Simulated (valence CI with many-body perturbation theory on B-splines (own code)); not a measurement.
## Forbidden lines of Cf⁸⁵⁺

Computed by relativistic CI+MBPT: three valence electrons over a frozen Dirac-Fock core [Ne], a basis of 11 s, 11 p, 9 d, 7 f, 5 g, 2 h, 1 i functions for each j, with the one-electron correlation potential Σ1 (screened to all orders), the two-electron term Σ2, the three-electron term Σ3, Breit, model QED; selected single and double excitations, second order for the rest (own B-spline code, finite nucleus).

The last digits are not significant, and no measured levels were compared; by estimate large intervals hold to a few tenths of a per cent, small ones and those within an open d or f shell to about a per cent.

Lines 1 to 11 of 11 in falling wavelength, among levels below 4258.9 eV, chosen from the decays that carry over 1 % of a level's rate. Wavelengths and rates use the calculated energies. Electric multipoles are in the length gauge, E1 and E2 with the static RPA response of the core. Weak lines are less certain than strong ones. Lines between different terms over intervals too small for the method are left out, as are lines whose strength nearly cancels.

Levels are named by their leading jj configuration (3d3/2^4 stands for four electrons in 3d with j = 3/2), which in mixed levels can hold well under half, so a name can repeat and another be missing. Letters in brackets count levels of one name in rising energy.

| λ vac (nm) | Upper | Lower | Type | A (s⁻¹) | Branch % |
| --- | --- | --- | --- | --- | --- |
| 0.8808 | (3s 3p3/2 3d5/2) J=9/2 | (3s 3p1/2 3d5/2) J=7/2 | M1 | 1.31e+10 | 89.1 |
| 0.8808 | (3s 3p3/2 3d5/2) J=9/2 | (3s 3p1/2 3d5/2) J=7/2 | E2 | 4.57e+08 | 3.1 |
| 0.8776 | (3s 3p1/2 3p3/2) J=3/2 [a] | (3s 3p1/2^2) J=1/2 | M1 | 1.38e+10 | 5.4 |
| 0.8667 | (3s 3p3/2 3d5/2) J=9/2 | (3s 3p1/2 3d5/2) J=5/2 [a] | E2 | 8.73e+08 | 5.9 |
| 0.8610 | (3s 3p1/2 3p3/2) J=5/2 | (3s 3p1/2^2) J=1/2 | E2 | 1.19e+09 | 3.4 |
| 0.8493 | (3s^2 3p3/2) J=3/2 | (3s^2 3p1/2) J=1/2 | M1 | 1.32e+10 | 46.1 |
| 0.8493 | (3s^2 3p3/2) J=3/2 | (3s^2 3p1/2) J=1/2 | E2 | 1.49e+09 | 5.2 |
| 0.6162 | (3s 3p1/2 3d3/2) J=5/2 | (3s^2 3p1/2) J=1/2 | E2 | 4.36e+09 | 7.2 |
| 0.6084 | (3p1/2^2 3d3/2) J=3/2 | (3s 3p1/2^2) J=1/2 | E2 | 6.99e+09 | 2.3 |
| 0.5280 | (3s 3p1/2 3d5/2) J=5/2 [b] | (3s^2 3p1/2) J=1/2 | E2 | 1.61e+10 | 1.4 |
| 0.5251 | (3p1/2^2 3d5/2) J=5/2 | (3s 3p1/2^2) J=1/2 | E2 | 1.38e+10 | 1.1 |

Cost: the run behind this took 94 s of wall time on one thread of Arm Neoverse V1. The host was shared with other jobs.
